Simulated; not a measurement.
Mean bond length (Å) of eight compounds of closed-shell metals: PBE-D3(BJ) beside PBE0-D3(BJ), computed with an electronic-structure code for isolated molecules in the bases named; differences from unrounded values. The eight are the first of their class met in an unordered collection, after screening for sound electronic states; none was chosen by its value. Each level has its own optimised geometry.

```
molecule                                                                                                                                   basis  PBE0-D3(BJ)  PBE-D3(BJ)  difference
--------------------------------------------------------------------------------------------------------------------------------------  --------  -----------  ----------  ----------
Al(Me)2(PH2) (C2H8AlP), SMILES [CH3][Al]([CH3])[PH2]                                                                                    def2-SVP        1.430       1.440       0.010
Ga(OH)3(OH2) (GaH5O4), SMILES O.[OH][Ga]([OH])[OH] (of its parts, which are bonded in the computed structure), neutral, multiplicity 1  def2-SVP        1.370       1.390       0.020
CH5NOZn, SMILES C[O][Zn][NH2]                                                                                                           def2-SVP        1.292  (withheld)  (withheld)
Al(Cl)2(OMe) (CH3AlCl2O), SMILES C[O][Al]([Cl])[Cl]                                                                                     def2-SVP        1.506  (withheld)  (withheld)
GaFClBr, SMILES [F][Ga]([Cl])[Br]                                                                                                       def2-SVP        2.034       2.053       0.019
Zn(OH)(OSiH3) (H4O2SiZn), SMILES [OH][Zn][O][SiH3]                                                                                      def2-SVP        1.518       1.531       0.014
Ga(F)(SiH3)2 (FGaH6Si2), SMILES [F][Ga]([SiH3])[SiH3]                                                                                   def2-SVP        1.731  (withheld)  (withheld)
Mg(iPr)(OH) (C3H8MgO), SMILES C[CH](C)[Mg][OH]                                                                                          def2-SVP        1.303       1.313       0.011
```

**Question.** What belongs in the gaps? (An estimate is asked for; the answer gives what the named calculation found.)

**Answer.** 
- Ga(F)(SiH3)2 (FGaH6Si2), SMILES [F][Ga]([SiH3])[SiH3], PBE-D3(BJ): 1.742
- Ga(F)(SiH3)2 (FGaH6Si2), SMILES [F][Ga]([SiH3])[SiH3], difference: 0.011
- Al(Cl)2(OMe) (CH3AlCl2O), SMILES C[O][Al]([Cl])[Cl], PBE-D3(BJ): 1.519
- Al(Cl)2(OMe) (CH3AlCl2O), SMILES C[O][Al]([Cl])[Cl], difference: 0.013
- CH5NOZn, SMILES C[O][Zn][NH2], PBE-D3(BJ): 1.304
- CH5NOZn, SMILES C[O][Zn][NH2], difference: 0.012

PBE-D3(BJ) lies below PBE0-D3(BJ) in 0 and above it in 8 of the eight; the mean signed difference is 0.014 and the largest 0.020 Å.
